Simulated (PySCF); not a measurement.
Cr(Bz)(CO)3 (C₉H₆CrO₃), SMILES [O+]#[C-]->[Cr](<-[C-]#[O+])<-[C-]#[O+].c1ccccc1 (of its parts, which are bonded in the computed structure), neutral, multiplicity 1.

The structure is a stationary point at B3LYP-D3(BJ)/def2-SVP. The spin state was assumed, not searched. The isomer is the one that the SMILES or the coordinates give; other isomers of the formula were not compared.

Computed with PySCF with PBE/def2-SVP.

The molecule is in vacuum.

Computed frontier levels, gap, dipole moment and polarisability:
```json
{
  "highest_occupied_level": "-4.96 eV",
  "lowest_empty_level": "-1.83 eV",
  "orbital_gap": "3.14 eV",
  "dipole_moment": "4.79 D",
  "quadrupole, principal values (traceless, Buckingham form, about the centre of nuclear charge)": "-5.82, 2.91, 2.91 D·Å",
  "mean_static_polarisability": "125.3 bohr³ (18.56 Å³)",
  "polarisability_principal_values": "120.1, 120.1, 135.7 bohr³"
}
```
